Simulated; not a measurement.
Rn41+, 45 electrons, occupied as [Kr] 4d9. Calculated with a radial shooting solver on a logarithmic mesh with Libxc functionals: non-relativistic Kohn-Sham, LDA (Slater exchange, Perdew-Wang correlation), spin-unpolarised, spherical densities, point nucleus; relativity is left out, which matters for an element this heavy.

Unscreened Slater integrals over Kohn-Sham orbitals (hartree).

| integral | value |
|---|---|
| F0(4d,4d) | 2.5382 |
| F2(4d,4d) | 1.2975 |
| F4(4d,4d) | 0.88423 |
| F0(4d,4p) | 2.4918 |
| F2(4d,4p) | 1.2774 |
| G1(4d,4p) | 1.5527 |
| G3(4d,4p) | 1.0042 |
| F0(4d,4s) | 2.4774 |
| G2(4d,4s) | 1.1843 |
| F0(4d,3d) | 3.2516 |
| F2(4d,3d) | 0.95946 |
| F4(4d,3d) | 0.48126 |
| G0(4d,3d) | 0.29727 |
| G2(4d,3d) | 0.38264 |
| G4(4d,3d) | 0.30339 |
| F0(4p,4p) | 2.4564 |
| F2(4p,4p) | 1.2849 |
| F0(4p,4s) | 2.4430 |
| G1(4p,4s) | 1.6463 |
| F0(4p,3d) | 3.1305 |
| F2(4p,3d) | 0.87162 |
| G1(4p,3d) | 0.27926 |
| G3(4p,3d) | 0.28121 |
| F0(4s,4s) | 2.4314 |
| F0(4s,3d) | 3.0871 |
| G2(4s,3d) | 0.26429 |
| F0(3d,3d) | 5.9843 |
| F2(3d,3d) | 3.0804 |
| F4(3d,3d) | 1.9892 |

Derived for the open shells (J is the average intra-shell exchange parameter used in DFT+U). 4d: Racah B = F2/49 - 5 F4/441 = 0.01645 hartree, C = 35 F4/441 = 0.07018 hartree, C/B = 4.26, F4/F2 = 0.681, J = (F2 + F4)/14 = 0.1558 hartree.

Cost: the calculation behind this took 0.07 s of wall time on one thread (processor not recorded).
